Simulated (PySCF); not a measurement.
Geometry:
| atom | x (Å) | y (Å) | z (Å) |
| --- | --- | --- | --- |
| C1 | 2.839 | -1.241 | -0.330 |
| C2 | 1.533 | -0.948 | -0.277 |
| C3 | 0.978 | 0.377 | -0.066 |
| C4 | 1.567 | 1.598 | 0.246 |
| C5 | 0.494 | 2.503 | 0.321 |
| N6 | -0.665 | 1.907 | 0.072 |
| N7 | -0.366 | 0.630 | -0.151 |
| C8 | -1.385 | -0.309 | -0.506 |
| C9 | -2.720 | -0.157 | 0.138 |
| C10 | -1.842 | -1.308 | 0.521 |
| H11 | 3.610 | -0.473 | -0.226 |
| H12 | 3.176 | -2.268 | -0.482 |
| H13 | 0.804 | -1.755 | -0.397 |
| H14 | 2.625 | 1.793 | 0.407 |
| H15 | 0.518 | 3.568 | 0.549 |
| H16 | -1.347 | -0.626 | -1.553 |
| H17 | -3.600 | -0.346 | -0.480 |
| H18 | -2.817 | 0.675 | 0.838 |
| H19 | -2.099 | -2.312 | 0.173 |
| H20 | -1.351 | -1.272 | 1.497 |

Geometry: PBE0-D3(BJ)/def2-SVP; GIAO absolute shieldings from PySCF, gas phase, non-relativistic, averaged over equivalent atoms.

At B97-2/pcSseg-1 (220 basis functions, 35 s wall time on 1 thread of an Arm Neoverse V1, shared host):
```tsv
atoms	σ (ppm)
C3	40.6
C5	45.2
C2	55.7
C1	66.5
C4	78.1
C8	154.1
C9/C10	174.6
N6	-75.1
N7	30.7
H15	24.14
H13	24.44
H14	24.81
H11	25.50
H12	25.96
H16	28.40
H18/H20	30.19
H17/H19	30.46
```

Problem. What do these become at PBE0/pcSseg-1?

Solution. 
```json
{"atoms": "C3", "σ at PBE0/pcSseg-1": "38.5", "change": "-2.1"}
{"atoms": "C5", "σ at PBE0/pcSseg-1": "43.2", "change": "-2.0"}
{"atoms": "C2", "σ at PBE0/pcSseg-1": "53.4", "change": "-2.3"}
{"atoms": "C1", "σ at PBE0/pcSseg-1": "64.1", "change": "-2.4"}
{"atoms": "C4", "σ at PBE0/pcSseg-1": "76.5", "change": "-1.6"}
{"atoms": "C8", "σ at PBE0/pcSseg-1": "154.6", "change": "+0.5"}
{"atoms": "C9/C10", "σ at PBE0/pcSseg-1": "175.3", "change": "+0.7"}
{"atoms": "N6", "σ at PBE0/pcSseg-1": "-80.8", "change": "-5.7"}
{"atoms": "N7", "σ at PBE0/pcSseg-1": "28.0", "change": "-2.7"}
{"atoms": "H15", "σ at PBE0/pcSseg-1": "23.98", "change": "-0.16"}
{"atoms": "H13", "σ at PBE0/pcSseg-1": "24.26", "change": "-0.18"}
{"atoms": "H14", "σ at PBE0/pcSseg-1": "24.64", "change": "-0.17"}
{"atoms": "H11", "σ at PBE0/pcSseg-1": "25.31", "change": "-0.19"}
{"atoms": "H12", "σ at PBE0/pcSseg-1": "25.77", "change": "-0.19"}
{"atoms": "H16", "σ at PBE0/pcSseg-1": "28.28", "change": "-0.12"}
{"atoms": "H18/H20", "σ at PBE0/pcSseg-1": "30.08", "change": "-0.11"}
{"atoms": "H17/H19", "σ at PBE0/pcSseg-1": "30.35", "change": "-0.11"}
```

The largest change is at N6 (pyridine-type nitrogen of an azole). Cost: 220 basis functions, 49 s wall time on 1 thread of an Arm Neoverse V1, shared host. The order of the carbon signals is the same at both levels.
